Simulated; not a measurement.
Single points on ZnMe(CCH) (C₃H₄Zn).

```yaml
crystal:
  periodic: [false, false, false]
  atoms:
    - {symbol: Zn, position_ang: [-0.000376, -0.000497, 0.033662]}
    - {symbol: C, position_ang: [-0.004846, -0.018176, 1.973029]}
    - {symbol: H, position_ang: [-0.849700, 0.566296, 2.372336]}
    - {symbol: H, position_ang: [0.925527, 0.415028, 2.374994]}
    - {symbol: H, position_ang: [-0.093059, -1.046675, 2.359347]}
    - {symbol: C, position_ang: [0.004259, 0.016893, -1.865013]}
    - {symbol: C, position_ang: [0.007625, 0.028483, -3.086488]}
    - {symbol: H, position_ang: [0.010581, 0.038649, -4.161876]}
basis:
  gaussian: {orbitals: def2-TZVP, initial_orbitals: start.molden}
hamiltonian: {xc: lda}
scf: {omitted_lower_state_checks: [starts]}
output: {orbitals: {seedname: orbitals}}
```

The file start.molden holds the orbitals of an earlier run on this structure, at another level or in another basis.

```sh
$ dft run in.yaml --threads 4 --pin off --events-out ev --progress --plain --max-ram 3916MiB
```

Output, abridged:

```
Functional definition: SPW92
1176 factors; their error is unknown
mean field evaluation 1: about -51486.2551 eV, gradient 3.4e1 eV
mean field evaluation 2: about -51486.6549 eV, gradient 5.6e-1 eV
mean field evaluation 4: about -51486.6306 eV, gradient 3.7e-1 eV
mean field evaluation 8: about -51486.6308 eV, gradient 1.4e-5 eV
mean field -51486.63076739 eV, -1892.0987818098 hartree, gradient 1.4e-5 eV, S^2 0.000000; 0 other end points of the search recorded, 0 dependent functions left out
reference -51486.63080762 eV, -1892.0987832881 hartree; 26, 26 occupied and 139, 139 virtual orbitals, 1176 factors
Total energy: -51486.63080762 eV, -1892.0987832881 hartree
Checks for a lower state left out: starts
```

Hardware: 4 threads of Intel Xeon on a shared host. Wall time 3 s.

As the first input, with `gaussian: {orbitals: def2-TZVPD, initial_orbitals: start.molden}`, `hamiltonian: {xc: pbe, dispersion: d4}` (abridged; 5.5 s):

```
Functional definition: PBE
mean field -51583.81311402 eV, -1895.6701671760 hartree, gradient 2.5e-5 eV, S^2 0.000000
Total energy: -51583.93200643 eV, -1895.6745363914 hartree
Checks for a lower state left out: starts
```

The first input with `hamiltonian: {xc: hse06, dispersion: d4}` (abridged; 6.5 s):

```
Functional definition: HSE06
mean field -51584.30196019 eV, -1895.6881319412 hartree, gradient 2.2e-5 eV, S^2 0.000000
Total energy: -51584.39546237 eV, -1895.6915680829 hartree
Checks for a lower state left out: starts
```

The first input with `gaussian: {orbitals: STO-3G}`, `hamiltonian: {xc: hf}` (abridged; 1.4 s):

```
Functional definition: HF
mean field evaluation 16: about -50930.3388 eV, gradient 2.1e-1 eV
mean field -50930.33904225 eV, -1871.6554379790 hartree, gradient 2.4e-5 eV, S^2 0.000000
Total energy: -50930.33904225 eV, -1871.6554379790 hartree
Checks for a lower state left out: starts
```

As the first input, with `hamiltonian: {xc: {name: wB97X-V}}` (abridged; 10 s):

```
Functional definition: wB97X-V
mean field -51589.81713928 eV, -1895.8908110346 hartree, gradient 2.2e-5 eV, S^2 0.000000
Total energy: -51589.81713720 eV, -1895.8908109582 hartree
Checks for a lower state left out: starts
```

Geometry: B3LYP-D4/def2-SVP.

HSE06 is defined as in plane-wave codes, on full-range PBE exchange.
